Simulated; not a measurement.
A geometry optimisation was started from the structure below. FH3Si3, drawn as F/[SiH]=[SiH]\[SiH].

```xyz
7

Si     0.4311    -0.6495     0.4517
Si    -1.4021     0.1273     0.0706
F     -1.6321     1.1235    -1.2702
Si     2.1415    -0.1808    -0.9058
H      0.6346    -1.5164     1.6218
H     -2.5299    -0.1776     0.9635
H      2.3568     1.2735    -0.9316
```
Charge 0, spin multiplicity 1.

Calculation: PBE0/def2-TZVP, restricted.

After 35 energy evaluations the energy has fallen by 43.7 kcal/mol and it rearranges. Against the intended bonding: Newly counted as bonds: Si2–H7 (4.06 → 1.67 Å). The end point (C1): minimum.

Final geometry:
```xyz
7

Si     0.6648    -0.9787     0.9082
Si    -0.7539     0.3096    -0.1686
F     -1.0755     1.8495     0.1231
Si     1.8092    -0.0860    -0.7790
H      0.9637    -1.1294     2.3498
H     -1.9056    -0.1640    -0.9698
H      0.2971     0.1989    -1.4637
```

Another start of this set ends 5.88 kcal/mol lower at this level (F[SiH]1[SiH]=[SiH]1; Cs). Bonds are judged by distance (1.2 times the sum of covalent radii, 1.32 for bridging hydrogen, 1.5 where pieces are held stiffly; atoms across a flat four-ring of two O, N, S or halogen bridges, and doubly bridged s-block atoms, are not joined).

The first relaxation and Hessian took about 6 core-minutes (a rough figure).
